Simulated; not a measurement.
Input (B97M-V/def2-TZVPD):

Input:
```yaml
crystal:
  periodic: [false, false, false]
  atoms:
    - {symbol: La, position_ang: [0.33194215, -0.00544497, 0.39475573]}
    - {symbol: Cl, position_ang: [1.10912084, 0.37139276, -2.05737927]}
    - {symbol: Cl, position_ang: [-2.22210335, -0.35313609, 0.73378653]}
basis:
  gaussian:
    orbitals: def2-TZVPD
hamiltonian:
  xc: {name: B97M-V}
magnetization: {spin_polarized: true, initial_magnetization: 1}
output: {forces: true}
```

End of the output:

```
integrals: 0.09 GiB planned
896 factors; their error is unknown
mean field: 0.88 GiB planned
mean field evaluation 1: about -25900.6405 eV, gradient 2.0e1 eV
mean field evaluation 2: about -25894.1924 eV, gradient 3.9e1 eV
mean field evaluation 4: about -25903.0375 eV, gradient 2.8e0 eV
mean field evaluation 8: about -25903.0938 eV, gradient 5.1e-2 eV
mean field evaluation 16: about -25903.0850 eV, gradient 2.9e-5 eV
mean field evaluation 32: about -25902.9393 eV, gradient 3.2e0 eV
mean field -25903.08495240 eV, -951.9208142593 hartree, gradient 2.5e-5 eV, S^2 0.752533; 7 other end points of the search recorded, 0 dependent functions left out
the calculation of the forces begins
reference -25903.08503858 eV, -951.9208174262 hartree; 23, 22 occupied and 112, 113 virtual orbitals, 896 factors
Total energy: -25903.08503858 eV, -951.9208174262 hartree
Atom 0 at     0.331942    -0.005445     0.394756 Å, force     0.003543    -0.000058     0.004213 eV/Å
Atom 1 at     1.109121     0.371393    -2.057379 Å, force    -0.012147    -0.002227     0.006586 eV/Å
Atom 2 at    -2.222103    -0.353136     0.733787 Å, force     0.008604     0.002286    -0.010800 eV/Å
Dipole moment:     0.690474    -0.011326     0.821132 e Å
```
